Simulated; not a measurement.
Q: Excited configurations of Po II: one electron is placed in a higher orbital outside [Hg] 6p2. The ground configuration is [Hg] 6p3. All-electron calculation, scalar-relativistic Kohn-Sham, PBE, spin-unpolarised, spherical densities, point nucleus. Program: a radial shooting solver on a logarithmic mesh with Libxc functionals. Excitation = E - E(ground); binding = E(ion) - E, where the ion is the core of charge +2; n* = 2/sqrt(2 binding) in atomic units, and the quantum defect is n - n*.

outer orbital  excitation (eV)  binding (eV)     n*  quantum defect  eigenvalue (eV)  <r> (bohr)
5f                      13.226         3.770  3.800           1.200           -2.496       7.577
6d                       9.936         7.060  2.776           3.224           -4.750       4.567
6f                      14.323         2.672  4.513           1.487           -1.940       12.66
7s                       8.346         8.650  2.508           4.492           -6.656       4.976
7p                      10.715         6.281  2.944           4.056           -4.827       6.381
7f                      15.098         1.897  5.356           1.644           -1.464       19.44

Estimate the row for 7d.

A: excitation (eV) 13.092; binding (eV) 3.904; n* 3.734; quantum defect 3.266; eigenvalue (eV) -2.982; <r> (bohr) 9.536. The Delta-SCF ionisation energy is 16.996 eV (NIST Atomic Spectra Database: 19 eV, semi-empirical). Self-interaction in the functional shifts the binding energies and quantum defects, so they are the method's values and not measured ones. Spin polarisation and multiplet splitting are left out, so open shells lie too high by an amount that depends on their filling. Spin-orbit splitting is averaged out at the scalar-relativistic level.

Beside tabulated values, note that spin-unpolarised runs miss the spin-polarisation part of the exchange energy of open shells, and scalar-relativistic runs lack spin-orbit coupling.

Time and hardware: 9 timed runs behind this took 0.17 to 0.24 s of wall time each (median 0.19 s), on one thread (processor not recorded).
